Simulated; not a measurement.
C₂H₆SZn, SMILES `C[S][Zn][CH3]`. Total charge 0; spin multiplicity 1.

```
atom    x (Å)    y (Å)    z (Å)
  C1  -2.0840  -1.1251   0.2870
  S2  -0.4481  -1.7175   0.8364
 Zn3   0.8663  -0.1130   0.1855
  C4   2.0610   1.3003  -0.3824
  H5  -2.3593  -0.1884   0.7702
  H6  -2.1307  -1.0087  -0.7951
  H7  -2.8056  -1.8873   0.5810
  H8   3.0874   1.0728  -0.0860
  H9   2.0360   1.4149  -1.4682
 H10   1.7771   2.2521   0.0716
```

Q: What are the harmonic wavenumbers in cm⁻¹ at PBE0-D4/def2-TZVP (finite differences of forces, unscaled)? (Estimate.)

A: The calculation gave: 8, 86, 89, 127, 179, 376, 580, 684, 692, 721, 961, 976, 1198, 1348, 1447, 1447, 1476, 1477, 3052, 3064, 3139, 3141, 3152, 3152.

Wall times of runs on this molecule (10 atoms): PBE0-D4/def2-TZVP relaxation, 19 s; PBE0-D4/def2-TZVP vibrational analysis, 2.2 min. They ran on 4 threads of Arm Neoverse V2. The hosts were shared, and the program was a development build.
